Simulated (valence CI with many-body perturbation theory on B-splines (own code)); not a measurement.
**Ac LXXXIII: electric-dipole lines**

Method: configuration interaction combined with many-body perturbation theory (CI+MBPT): five valence electrons over a frozen Dirac-Fock core [He], radial functions for each j: 9 s, 9 p, 8 d, 6 f, 3 g, 1 h, with the one-electron correlation potential Σ1 (screened to all orders), the two-electron term Σ2, the three-electron term Σ3, Breit, model QED; selected single and double excitations, second order for the rest (own B-spline code, finite nucleus).

No measured spectrum was set against this ion. As an estimate, large intervals hold to a few tenths of a per cent, small ones and those within an open d or f shell to about a per cent. Among the levels kept, up to 1200 cm⁻¹ of a level comes from second order outside the variational space, and about a tenth of that is noise between levels of different J, which matters for small intervals.

Lines 101 to 150 of 255 in falling wavelength, among levels below 18016 eV, chosen from the strongest by gf and those to the six lowest levels. Wavelengths and rates use the calculated energies. Electric multipoles are in the length gauge, E1 and E2 with the static RPA response of the core. Weak lines are less certain than strong ones. Lines between different terms over intervals too small for the method are left out, as are lines whose strength nearly cancels. The highest levels of a list are the least certain.

Levels are named by their leading jj configuration (3d3/2^4 stands for four electrons in 3d with j = 3/2), which in mixed levels can hold well under half, so a name can repeat and another be missing. Letters in brackets count levels of one name in rising energy.

```
λ vac (Å)                               Upper                       Lower   A (s⁻¹)  S (a.u.)
    3.162  (2s 2p1/2^2 2p3/2 3d3/2) J=5/2 [b]  (2s^2 2p1/2^2 3d3/2) J=3/2  7.24e+13  6.78e-03
    3.162      (2s 2p1/2^2 2p3/2 3p1/2) J=1/2  (2s^2 2p1/2^2 3p1/2) J=1/2  8.62e+13  2.69e-03
    3.161         (2s 2p1/2^2 2p3/2 3s) J=1/2     (2s^2 2p1/2^2 3s) J=1/2  8.57e+13  2.67e-03
    3.161  (2s 2p1/2^2 2p3/2 3p1/2) J=3/2 [b]  (2s^2 2p1/2^2 3p1/2) J=1/2  8.44e+13  5.27e-03
    3.152  (2s 2p1/2^2 2p3/2 3p3/2) J=3/2 [b]  (2s^2 2p1/2^2 3p3/2) J=3/2  8.18e+13  5.06e-03
    3.152  (2s 2p1/2^2 2p3/2 3d3/2) J=1/2 [b]  (2s^2 2p1/2^2 3d3/2) J=3/2  9.00e+13  2.78e-03
    3.151     (2s 2p1/2^2 2p3/2 3s) J=3/2 [b]     (2s^2 2p1/2^2 3s) J=1/2  7.94e+13  4.91e-03
    3.148  (2s 2p1/2^2 2p3/2 3p3/2) J=1/2 [b]  (2s^2 2p1/2^2 3p3/2) J=3/2  8.50e+13  2.62e-03
    3.132          (2s 2p1/2^2 2p3/2^2) J=1/2  (2s^2 2p1/2^2 2p3/2) J=3/2  6.76e+13  2.05e-03
    3.131          (2s 2p1/2^2 2p3/2^2) J=3/2  (2s^2 2p1/2^2 2p3/2) J=3/2  1.30e+14  7.85e-03
    3.116        (2s 2p1/2 2p3/2^3) J=3/2 [b]  (2s^2 2p1/2 2p3/2^2) J=5/2  1.08e+14  6.45e-03
    3.102            (2s 2p1/2 2p3/2^3) J=1/2  (2s^2 2p1/2 2p3/2^2) J=3/2  1.12e+14  3.31e-03
    3.099        (2s 2p1/2 2p3/2^3) J=3/2 [b]  (2s^2 2p1/2 2p3/2^2) J=3/2  5.40e+12  3.17e-04
    3.062             (2p1/2^2 2p3/2^3) J=3/2  (2s 2p1/2^2 2p3/2^2) J=5/2  3.43e+13  1.95e-03
    1.720        (2s 2p1/2 2p3/2^3) J=3/2 [a]  (2s^2 2p1/2^2 2p3/2) J=3/2  4.70e+10  4.72e-07
    1.710            (2s 2p1/2 2p3/2^3) J=5/2  (2s^2 2p1/2^2 2p3/2) J=3/2  5.54e+09  8.20e-08
    1.688            (2s 2p1/2 2p3/2^3) J=1/2  (2s^2 2p1/2^2 2p3/2) J=3/2  2.16e+11  1.02e-06
    1.687        (2s 2p1/2 2p3/2^3) J=3/2 [b]  (2s^2 2p1/2^2 2p3/2) J=3/2  1.22e+11  1.16e-06
    1.681                  (2s 2p3/2^4) J=1/2  (2s^2 2p1/2 2p3/2^2) J=3/2  2.83e+11  1.33e-06
    1.400          (2s^2 2p1/2^2 3p1/2) J=1/2  (2s 2p1/2^2 2p3/2^2) J=1/2  5.67e+10  1.53e-07
    1.257          (2s^2 2p1/2^2 3p3/2) J=3/2  (2s 2p1/2^2 2p3/2^2) J=1/2  2.14e+10  8.38e-08
    1.240          (2s^2 2p1/2^2 3p3/2) J=3/2  (2s 2p1/2^2 2p3/2^2) J=5/2  1.22e+11  4.59e-07
    1.182          (2s^2 2p1/2^2 3d3/2) J=3/2  (2s^2 2p1/2 2p3/2^2) J=1/2  2.12e+10  6.92e-08
    1.171          (2s^2 2p1/2^2 3d3/2) J=3/2  (2s^2 2p1/2 2p3/2^2) J=3/2  5.11e+10  1.62e-07
    1.013  (2s^2 2p1/2 2p3/2 3p1/2) J=3/2 [a]  (2s 2p1/2^2 2p3/2^2) J=1/2  1.15e+11  2.35e-07
    1.007  (2s^2 2p1/2 2p3/2 3p1/2) J=3/2 [b]  (2s 2p1/2^2 2p3/2^2) J=1/2  1.16e+12  2.34e-06
    1.002  (2s^2 2p1/2 2p3/2 3p1/2) J=3/2 [a]  (2s 2p1/2^2 2p3/2^2) J=5/2  6.63e+10  1.32e-07
    1.001      (2s^2 2p1/2 2p3/2 3p1/2) J=5/2  (2s 2p1/2^2 2p3/2^2) J=5/2  3.79e+11  1.13e-06
   0.9959  (2s^2 2p1/2 2p3/2 3p1/2) J=3/2 [b]  (2s 2p1/2^2 2p3/2^2) J=5/2  1.48e+12  2.88e-06
   0.9880     (2s 2p1/2^2 2p3/2 3s) J=3/2 [a]  (2s 2p1/2^2 2p3/2^2) J=1/2  1.98e+14  3.77e-04
   0.9836     (2s^2 2p1/2 2p3/2 3s) J=3/2 [a]  (2s^2 2p1/2 2p3/2^2) J=1/2  1.49e+12  2.80e-06
   0.9826         (2s^2 2p1/2 2p3/2 3s) J=1/2  (2s^2 2p1/2 2p3/2^2) J=1/2  2.05e+14  1.92e-04
   0.9814     (2s^2 2p1/2 2p3/2 3s) J=3/2 [b]  (2s^2 2p1/2 2p3/2^2) J=1/2  2.03e+14  3.78e-04
   0.9813         (2s 2p1/2^2 2p3/2 3s) J=1/2  (2s 2p1/2^2 2p3/2^2) J=3/2  4.98e+14  4.64e-04
   0.9812         (2s 2p1/2^2 2p3/2 3s) J=1/2  (2s 2p1/2^2 2p3/2^2) J=1/2  2.11e+14  1.96e-04
   0.9803     (2s 2p1/2^2 2p3/2 3s) J=3/2 [b]  (2s 2p1/2^2 2p3/2^2) J=3/2  2.62e+14  4.88e-04
   0.9802     (2s 2p1/2^2 2p3/2 3s) J=3/2 [b]  (2s 2p1/2^2 2p3/2^2) J=1/2  2.56e+11  4.76e-07
   0.9801         (2s 2p1/2^2 2p3/2 3s) J=5/2  (2s 2p1/2^2 2p3/2^2) J=5/2  2.84e+14  7.92e-04
   0.9783             (2s^2 2p1/2^2 3s) J=1/2  (2s^2 2p1/2^2 2p3/2) J=3/2  5.97e+14  5.52e-04
   0.9779     (2s^2 2p1/2 2p3/2 3s) J=3/2 [a]  (2s^2 2p1/2 2p3/2^2) J=5/2  5.42e+13  1.00e-04
   0.9772     (2s 2p1/2^2 2p3/2 3s) J=3/2 [a]  (2s 2p1/2^2 2p3/2^2) J=5/2  4.50e+14  8.29e-04
   0.9765         (2s^2 2p1/2 2p3/2 3s) J=5/2  (2s^2 2p1/2 2p3/2^2) J=5/2  2.84e+14  7.82e-04
   0.9762     (2s^2 2p1/2 2p3/2 3s) J=3/2 [a]  (2s^2 2p1/2 2p3/2^2) J=3/2  2.54e+14  4.66e-04
   0.9757     (2s^2 2p1/2 2p3/2 3s) J=3/2 [b]  (2s^2 2p1/2 2p3/2^2) J=5/2  4.31e+14  7.91e-04
   0.9752         (2s^2 2p1/2 2p3/2 3s) J=1/2  (2s^2 2p1/2 2p3/2^2) J=3/2  5.02e+14  4.60e-04
   0.9748         (2s^2 2p1/2 2p3/2 3s) J=5/2  (2s^2 2p1/2 2p3/2^2) J=3/2  2.01e+13  5.50e-05
   0.9741     (2s^2 2p1/2 2p3/2 3s) J=3/2 [b]  (2s^2 2p1/2 2p3/2^2) J=3/2  7.37e+13  1.34e-04
   0.9696     (2s 2p1/2^2 2p3/2 3s) J=3/2 [b]  (2s 2p1/2^2 2p3/2^2) J=5/2  4.16e+13  7.48e-05
   0.9406  (2s 2p1/2^2 2p3/2 3p1/2) J=3/2 [a]  (2s^2 2p1/2 2p3/2^2) J=1/2  1.09e+11  1.80e-07
   0.9373  (2s^2 2p1/2 2p3/2 3p3/2) J=1/2 [a]  (2s 2p1/2^2 2p3/2^2) J=1/2  7.92e+11  6.43e-07
```

The calculation behind this took 91 s of wall time on one thread of AMD EPYC 9R45 (Zen 5). The host was shared with other jobs, which can slow a run.
